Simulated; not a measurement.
Consider the ligand exchange at the In–C bond: `[CH3][In]([OH])[Cl]` + dimethylamine → `C[N](C)[In]([OH])[Cl]` + CH₄.

Calculated with an electronic-structure code (gas phase, PBE0-D4/def2-TZVP geometries, no zero-point term in ΔE). CCSD(T)/CBS adds triple-zeta CCSD(T) − MP2 to the extrapolated MP2 energy (def2 sets, frozen cores). This one scheme is used for every species. Functionals use def2-TZVPP. Elements past krypton have def2 core potentials. For In outer-core shells are correlated without core-valence functions, which leaves a few kJ/mol of doubt a bond. Each species was taken in one conformer, which may not be the lowest.

```
                species  r2SCAN energy (Eh)
  `[CH3][In]([OH])[Cl]`          -766.18866
                  `CNC`          -135.12872
`C[N](C)[In]([OH])[Cl]`          -860.82343
                    CH₄           -40.50087
```

(1) Work out ΔE.

Largest T1 diagnostic among the species: 0.015.

## Answers

(1) ΔE = (-860.82343) + (-40.50087) − (-766.18866) − (-135.12872) = -0.00692 Eh = -0.19 eV. CCSD(T)/CBS gives -0.26 eV.

The D4 term adds −0.08 eV with B3LYP and −0.05 eV with PBE0; it sums over pairs of atoms, weighted by their polarisabilities, and B3LYP, whose exchange is more repulsive, gets the larger term. In def2-TZVPP, CCSD(T) changes the Hartree–Fock value by −0.10 eV (the triples alone add −0.03 eV) and MP2 changes it by −0.13 eV.

B3LYP here is the variant with VWN-RPA as its local correlation; programs differ in this.

Wall-clock times of runs on species here (5 to 13 atoms): PBE0-D4/def2-TZVPP single point (4 runs), 0.25 to 1.8 s each on 2 to 4 threads, plus one NVIDIA H100 GPU for one of the runs; PBE0-D4/def2-TZVP vibrational analysis (3 runs), 1.7 to 67 s each on 2 to 4 threads. They ran on AMD EPYC 7R13 or AMD EPYC 9R45 (where recorded). Some hosts and some GPUs were shared, so the times are rough. The program was a development build.
